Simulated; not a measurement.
All-electron atom: neutral hassium in [Rn] 5f14 6d6 7s2. All-electron calculation, scalar-relativistic Kohn-Sham, r2SCAN, spin-polarised, spherical densities, finite nucleus; open shells are filled with parallel spins first (spin-orbit coupling, left out, can overturn this in heavy ions); meta-GGA in the generalised Kohn-Sham scheme; Fermi nuclear charge, rms radius 5.97 fm (estimated from 0.836 A^(1/3) + 0.57 fm); hard spherical wall at 6 bohr. Program: a radial shooting solver on a logarithmic mesh with Libxc functionals.

Normalised radial functions P(r) = r R(r), r in bohr:

| r | 5f down | 6d down | 7p up |
|---|---|---|---|
| 0.00115 | 0.0000 | 0.0000 | 0.0021 |
| 0.001546 | 0.0000 | 0.0001 | 0.0032 |
| 0.002095 | 0.0000 | 0.0001 | 0.0051 |
| 0.002817 | 0.0000 | 0.0003 | 0.0080 |
| 0.003817 | 0.0000 | 0.0006 | 0.0123 |
| 0.005132 | 0.0000 | 0.0013 | 0.0187 |
| 0.006955 | 0.0001 | 0.0028 | 0.0278 |
| 0.009426 | 0.0004 | 0.0060 | 0.0400 |
| 0.01267 | 0.0010 | 0.0121 | 0.0540 |
| 0.01718 | 0.0029 | 0.0241 | 0.0676 |
| 0.02309 | 0.0079 | 0.0450 | 0.0736 |
| 0.0313 | 0.0210 | 0.0791 | 0.0620 |
| 0.04208 | 0.0512 | 0.1234 | 0.0241 |
| 0.05703 | 0.1177 | 0.1659 | -0.0387 |
| 0.07667 | 0.2383 | 0.1706 | -0.0923 |
| 0.1039 | 0.4258 | 0.0924 | -0.0829 |
| 0.1408 | 0.6246 | -0.0744 | 0.0181 |
| 0.1893 | 0.6874 | -0.2229 | 0.1255 |
| 0.2566 | 0.4309 | -0.1846 | 0.0925 |
| 0.345 | -0.1689 | 0.0817 | -0.0898 |
| 0.4676 | -0.8742 | 0.3404 | -0.1930 |
| 0.6286 | -1.2316 | 0.2568 | -0.0236 |
| 0.8519 | -1.0994 | -0.1673 | 0.2511 |
| 1.145 | -0.7061 | -0.5868 | 0.2918 |
| 1.552 | -0.3278 | -0.7555 | 0.0142 |
| 2.104 | -0.1094 | -0.6688 | -0.3833 |
| 2.829 | -0.0266 | -0.4755 | -0.6335 |
| 3.833 | -0.0043 | -0.2674 | -0.5972 |
| 5.154 | -0.0004 | -0.0873 | -0.2629 |

5f down: eigenvalue -42.325 eV, 1 radial node at r = 0.321 bohr, <r> = 0.798 bohr, 90 % of the charge inside 1.22 bohr. 6d down: eigenvalue -2.716 eV, 3 radial nodes at r = 0.125, 0.320, 0.767 bohr, <r> = 2.09 bohr, 90 % of the charge inside 3.28 bohr. 7p up (empty): eigenvalue 1.225 eV, 5 radial nodes at r = 0.0477, 0.135, 0.302, 0.644, 1.57 bohr, <r> = 3.30 bohr, 90 % of the charge inside 4.53 bohr.

The calculation behind this took 0.34 s of wall time on one thread (processor not recorded).
